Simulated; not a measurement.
Gas-phase electronic energies from the program, PBE0-D4/def2-TZVP geometries. CBS: MP2 limit from def2 TZ/QZ plus the TZ coupled-cluster correction, frozen cores. This one scheme is used for every species. DFT in def2-TZVPP. B3LYP here is the variant with VWN-RPA as its local correlation; programs differ in this. One conformer a species, not always the lowest.

Consider the ligand exchange at the Si–C bond: `F[SiH2]C(F)[SiH3]` + `SS` → `F[SiH2]SS` + `FC[SiH3]`.

`F[SiH2]C(F)[SiH3]`:

Z-matrix (Å, degrees):
```
Si
C 1 1.885
F 1 1.601 2 107.6
H 1 1.481 2 110.5 3 -118.3
H 1 1.482 2 110.5 3 118.5
Si 2 1.896 1 116.0 3 62.5
F 2 1.411 1 105.9 3 -176.2
H 2 1.098 1 109.2 3 -60.6
H 6 1.485 2 109.5 1 56.2
H 6 1.486 2 107.8 1 -63.3
H 6 1.484 2 109.7 1 176.7
```

`SS`:

```xyz
4

S     0.595   -0.868    0.398
S     0.275    0.802   -0.739
H     0.074   -0.426    1.558
H    -0.945    0.491   -1.217
```

`F[SiH2]SS`:

Z-matrix (Å, degrees):
```
Si
S 1 2.134
F 1 1.599 2 108.3
H 1 1.480 2 109.6 3 117.8
H 1 1.477 2 110.0 3 -118.2
S 2 2.068 1 87.9 3 179.1
H 6 1.347 2 98.2 1 90.1
```

`FC[SiH3]`:

```xyz
8

F     0.500   -0.582    1.777
C    -0.455   -0.300    0.806
Si    0.380    0.291   -0.790
H    -1.132    0.463    1.204
H    -1.043   -1.207    0.631
H    -0.689    0.575   -1.785
H     1.280   -0.767   -1.314
H     1.158    1.527   -0.528
```

```
             level  ΔE (kJ/mol)
          B3LYP-D4        -70.8
               PBE        -75.5
     HF/def2-TZVPP        -69.9
CCSD(T)/def2-TZVPP        -72.4
```

(1) What does CCSD(T)/CBS give? (An estimate is asked.)

Largest T1 diagnostic among the species: 0.012.

## Answers

(1) The program gave: -74.3 kJ/mol. The listed levels differ from it by 3.5, -1.2, 4.4, 1.9 kJ/mol.

CCSD(T)/CBS has its own doubt, a few kJ/mol and more with outer-core shells, so smaller differences from it don't rank the levels.

Wall-clock times of runs on species here (4 to 11 atoms): PBE0-D4/def2-TZVPP single point (4 runs), 0.65 to 3.5 s each on 2 to 4 threads; B3LYP-D4/def2-TZVPP single point (4 runs), 0.85 to 5.5 s each on 2 to 4 threads; PBE0-D4/def2-TZVP relaxation (4 runs), 4.2 to 26 s each on 2 to 4 threads; CCSD(T)/def2-TZVPP single point (4 runs), 2.1 s to 3.3 min each on 2 to 4 threads; PBE0-D4/def2-TZVP vibrational analysis (3 runs), 11 to 87 s each on 2 threads. They ran on various Arm Neoverse and Intel Xeon processors. The hosts were shared, so the times are rough. The program was a development build.
